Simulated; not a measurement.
Gas-phase electronic energies from the program, PBE0-D4/def2-TZVP geometries. CCSD(T)/CBS is the MP2 limit (def2-TZVPP, def2-QZVPP) plus CCSD(T) − MP2 in def2-TZVPP, frozen cores. This one scheme is used for every species. DFT in def2-TZVPP. One conformer a species, not always the lowest.

Reaction (formal exchange of groups at a C–C bond): `BCCO` + BH₃ → `BCB` + CH₃OH

`BCCO`:

Z-matrix (Å, degrees):
```
C
C 1 1.515
B 1 1.550 2 117.8
H 1 1.099 2 111.5 3 -130.0
H 1 1.107 2 108.9 3 116.3
O 2 1.413 1 113.7 3 -169.3
H 2 1.092 1 109.9 3 -51.2
H 2 1.099 1 109.9 3 66.1
H 3 1.199 1 121.5 2 13.5
H 3 1.197 1 120.0 2 -169.4
H 6 0.961 2 108.3 1 -59.4
```

BH₃:

```xyz
4

B     0.000    0.000    0.000
H    -0.318    0.258   -1.121
H     1.149   -0.182    0.267
H    -0.831   -0.076    0.853
```

`BCB`:

Cartesian coordinates in Å:
```
B -0.212 0.435 1.197
C 0.627 0.043 -0.046
B -0.318 -0.559 -1.119
H -1.080 1.254 1.095
H -0.022 -0.075 2.263
H 1.517 -0.546 0.165
H 0.880 1.027 -0.483
H -0.186 -1.684 -1.504
H -1.207 0.105 -1.568
```

CH₃OH:

```xyz
6

C     0.204   -0.096    0.276
O    -0.387   -0.202   -0.999
H     0.832   -0.977    0.412
H    -0.541   -0.081    1.082
H     0.839    0.793    0.370
H    -0.947    0.563   -1.140
```

```json
{"level": "BHLYP-D4", "ΔE (kJ/mol)": "-56.0"}
{"level": "r2SCANh", "ΔE (kJ/mol)": "-64.4"}
{"level": "HF/def2-QZVPP", "ΔE (kJ/mol)": "-49.2"}
{"level": "CCSD/CBS(def2)", "ΔE (kJ/mol)": "-56.9"}
```

(1) What does CCSD(T)/CBS give? (Best estimate.)

Largest T1 diagnostic among the species: 0.011.

Answers

(1) Computed: -58.0 kJ/mol. The listed levels differ from it by 2.0, -6.4, 8.8, 1.1 kJ/mol.

From BLYP to BHLYP (50 % exact exchange), in def2-TZVPP and without D4, ΔE moves by +7.2 kJ/mol. In def2-TZVPP, CCSD(T) changes the Hartree–Fock value by −7.4 kJ/mol (the triples alone add −1.1 kJ/mol) and MP2 changes it by −8.9 kJ/mol.

CCSD(T)/CBS has its own doubt, a few kJ/mol and more with outer-core shells, so smaller differences from it don't rank the levels.

Wall-clock times of runs on species here (4 to 11 atoms): PBE0-D4/def2-TZVPP single point (4 runs), 0.45 to 1.9 s each; BHLYP-D4/def2-TZVPP single point (4 runs), 0.4 to 1.8 s each; PBE0-D4/def2-TZVP relaxation (4 runs), 2 to 23 s each; CCSD(T)/def2-TZVPP single point (4 runs), 0.85 to 72 s each; PBE0-D4/def2-TZVP vibrational analysis (4 runs), 3.5 to 74 s each; CCSD(T)/def2-QZVPP single point (2 runs), 4.6 to 87 s each. They ran on 2 threads of Arm Neoverse V1 or Intel Xeon 6975P-C (where recorded). Some hosts were shared with other jobs. The program was a development build.
